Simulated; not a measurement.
Born–Oppenheimer molecular dynamics of C₂H₄BClSi (9 atoms, charge 0, multiplicity 1). It starts from a relaxed structure.

All numbers below come from UKS revPBE/STO-3G.

```
ensemble                      : NVE (velocity Verlet)
time step                     : 0.25 fs
steps asked                   : 300
starting velocities drawn for : 2000 K
seed                          : 838345
```

First frame:

```xyz
9
Properties=species:S:1:pos:R:3
B -0.265 1.736 -0.399
C 0.002 0.260 -0.198
C 0.542 -0.902 -0.659
Cl 1.644 -1.345 -2.017
Si -0.179 -1.222 0.966
H -0.046 2.507 0.475
H -0.751 2.133 -1.405
H -1.502 -1.829 1.056
H 0.643 -1.385 2.163
```

Question: What does the run give?

Answer: All steps were run.

```yaml
steps_done: 300
time_covered: 75 fs
mean_temperature_over_the_second_half: 1067 K
spread_of_the_potential_energy_over_the_second_half: 17.3 meV per atom
mean_potential_energy_of_the_second_half_above_the_start: 93.9 meV per atom
```

The conserved energy stayed within 0.15 meV per atom of its start (net change 0.099 meV per atom), so the integration is sound. Over the second half the temperature averaged 0.53 of the 2000 K drawn at the start: a run that starts near a minimum puts about half its kinetic energy into the potential. A run of 0.075 ps of so small a system gives no equilibrium averages. Limits of this set-up: minimal basis.

Question: What happens to the structure?

Answer: The same pairs are bonded in the first frame and the last. Pairs count as bonded within 1.25 times the sum of covalent radii (0.12 Å more for H–H). The details hang on the random start.

Question: How do temperature and energy run in time?

Answer: 
```csv
time (fs),T (K),potential energy less start (eV),conserved less start (meV/atom)
0,2000,0.000,0.00
3.75,1488,0.464,0.09
7.5,1012,0.894,0.10
11.25,888,1.006,0.07
15,861,1.031,0.07
18.75,643,1.229,0.11
22.5,586,1.280,0.07
26.25,681,1.194,0.07
30,846,1.045,0.12
33.75,1425,0.521,0.02
37.5,1219,0.707,0.10
41.25,874,1.020,0.11
45,908,0.988,0.08
48.75,1161,0.760,0.09
52.5,1048,0.862,0.08
56.25,812,1.076,0.10
60,1028,0.880,0.08
63.75,1050,0.861,0.11
67.5,1179,0.744,0.08
71.25,1299,0.635,0.08
75,1199,0.726,0.10
```

Time of the run: 5.6 min on 1 thread of AMD EPYC 9R45 96-Core Processor (Zen 5) (shared host), peak memory 0.13 GiB.
